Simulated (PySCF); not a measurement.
Structure problem from calculated spectra and properties.

Formula: C7H13PS.

| Quantity | Value |
| --- | --- |
| Dipole | 5.11 D [PBE0/pcSseg-1] |
| 1H NMR | chemical shifts (computed TMS as zero) by class: 2.17 (3 H), 1.86 (2 H), 1.64 (2 H), 1.30 (6 H) ppm [GIAO PBE0/pcSseg-1] |
| 13C NMR | chemical shifts (computed TMS as zero) by class: 113.6 (1 C), 81.0 (1 C), 35.1 (2 C), 9.6 (2 C), 5.8 (1 C) ppm [GIAO PBE0/pcSseg-1] |
| Rotational structure | rotational constants A, B, C: 1.131, 0.831, 0.726 GHz [GFN2-xTB] |
| NMR, other nuclei | isotropic shieldings of nuclei other than C and H, by class: 300 (1 P), 716 (1 S) ppm [GIAO PBE0/pcSseg-1] |

The electronic properties come from PySCF, for the isolated species, density fitting. Levels stand in brackets. Geometry: GFN2-xTB, one conformer, isolated molecule. NMR classes are plain means over equivalent atoms (diastereotopic ones count apart unless rotation or inversion swaps them), as if these changed places fast.

Q: Give a SMILES that accounts for the data.

A: Numbering: `[CH3:1][C:2]#[C:3][P:4](=[S:5])([CH2:6][CH3:7])[CH2:8][CH3:9]`. 7 carbons fall into 5 classes; from least to most shielded: alkyne carbon [C2] (113.6 ppm), alkyne carbon [C3] (81.0 ppm), sp3 carbon bound to phosphorus [C6/C8] (35.1 ppm, 2 C, up to 8.0 ppm apart in this geometry), methyl carbon [C7/C9] (9.6 ppm, 2 C, up to 2.1 ppm apart in this geometry), propargylic carbon [C1] (5.8 ppm). Hydrogen classes from least to most shielded: 3 H on a propargylic carbon, C1 (2.17 ppm), 2 H on 2 like atoms (sp3 carbon bound to phosphorus), C6/C8 (1.86 ppm), 2 H on 2 like atoms (sp3 carbon bound to phosphorus), C6/C8 (1.64 ppm, a mean of values up to 1.0 ppm apart in this geometry), 6 H on 2 methyl carbons, C7/C9 (1.30 ppm, a mean of values up to 1.2 ppm apart in this geometry). The other shieldings belong to: 300 ppm, phosphorus bonded to 3 C and S [P4]; 716 ppm, sulfur bonded to P [S5]. The optimised geometry has point group C1 and is an asymmetric top. Structure: `CC#CP(=S)(CC)CC`. Computed isomers that give other values at the same levels: `CC1=C(C)[P@@](C)(=S)CC1` (13C chemical shifts (computed TMS as zero) by class: 153.6 (1 C), 138.0 (1 C), 38.3 (1 C), 37.3 (1 C), 25.4 (1 C), 19.3 (1 C), 10.1 (1 C) ppm); `CC1=C(C)CP(C)(=S)C1` (13C chemical shifts (computed TMS as zero) by class: 135.8 (2 C), 50.5 (2 C), 22.3 (1 C), 18.8 (2 C) ppm); `C=C[P@](=S)(CC)C(=C)C` (13C chemical shifts (computed TMS as zero) by class: 157.5 (1 C), 151.3 (1 C), 145.2 (1 C), 130.1 (1 C), 37.6 (1 C), 26.9 (1 C), 7.4 (1 C) ppm). The assignments are read from this structure; whether some other isomer fits the data as well wasn't checked.

Shape of the structure used: `[CH3:1][C:2]#[C:3][P:4](=[S:5])([CH2:6][CH3:7])[CH2:8][CH3:9]`: C3–P4–C6–C7 51°, C3–P4–C8–C9 72°.

Run times: 4 timed runs behind this (PBE0/pcSseg-1 NMR shielding; inputs of 22 atoms) took 60 s to 2.3 min of wall time each, on one thread of Arm Neoverse N1 or Arm Neoverse V1 (where recorded). Some hosts were shared with other jobs.
